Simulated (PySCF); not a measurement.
Chain-length series, n-germane amino/cyano (end groups after the name). Isolated molecules, 0 K electronic values unless said otherwise. One relaxed conformer stands for each flexible species; it need not be the lowest. Strings in code marks are SMILES. All members: neutral, multiplicity 1. Level: PBE0-D4/def2-TZVP // PBE0-D3(BJ)/def2-SVP (PySCF), beside PBE-D3(BJ)/def2-TZVP // PBE0-D3(BJ)/def2-SVP (PySCF) at the same geometries.  Orbital energies are measured against the vacuum level.

```tsv
species	HOMO, PBE (eV)	HOMO, PBE0-D4 (eV)
`N#[C][GeH2][NH2]` (C–Ge–N–H torsion 64°)	-6.57	withheld
`N#[C][GeH2][GeH2][NH2]` (C–Ge–Ge–N torsion 171°, Ge–Ge–N–H torsion -70°)	-6.35	-7.74
`N#[C][GeH2][GeH2][GeH2][NH2]`	-6.25	-7.64
`N#[C][GeH2][GeH2][GeH2][GeH2][NH2]`	-6.16	-7.52
`N#[C][GeH2][GeH2][GeH2][GeH2][GeH2][NH2]`	-6.10	-7.42
```

Question: Fit y = a + b·x, y being the HOMO at the first level, to the 4 complete rows by least squares, with x = the PBE value in eV. Give a, b and the rms residual, and predict the withheld value.

Answer: Means of the 4 rows: x̄ = -6.215, ȳ = -7.58 eV. Σ(x − x̄)² = 0.0357 and Σ(x − x̄)(y − ȳ) = 0.0454, so b = 1.272 and a = ȳ − b·x̄ = 0.325 eV. The rms residual is 0.013 eV. At x = -6.57 the line gives -8.03 eV, outside the range of the fitted rows. The run for `N#[C][GeH2][NH2]` (C–Ge–N–H torsion 64°) gave -8.05 eV, so the line is off by 0.02 eV, within twice the rms residual.

Codes: PySCF.
